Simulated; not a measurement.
All-electron atom: Bk18+ in [Xe] 4f14 5d10 6s1. Method: scalar-relativistic Kohn-Sham, PBE, spin-polarised, spherical densities, finite nucleus; open shells are filled with parallel spins first (spin-orbit coupling, left out, can overturn this in heavy ions); Fermi nuclear charge, rms radius 5.82 fm (estimated from 0.836 A^(1/3) + 0.57 fm); computed with a radial shooting solver on a logarithmic mesh with Libxc functionals.

Unscreened Slater integrals over Kohn-Sham orbitals (cm^-1). They are taken over the spin-up orbitals.

F0(6s,6s): 178960
F0(6s,5d): 205200
G2(6s,5d): 35946
F0(6s,5p): 210410
G1(6s,5p): 22158
F0(6s,5s): 214960
G0(6s,5s): 13836
F0(5d,5d): 266470
F2(5d,5d): 142110
F4(5d,5d): 97859
F0(5d,5p): 280480
F2(5d,5p): 148360
G1(5d,5p): 186190
G3(5d,5p): 118360
F0(5d,5s): 292330
G2(5d,5s): 132130
F0(5p,5p): 297870
F2(5p,5p): 160910
F0(5p,5s): 313060
G1(5p,5s): 206390
F0(5s,5s): 332130

Run time: the calculation behind this took 0.28 s (wall time) on one thread (processor not recorded).
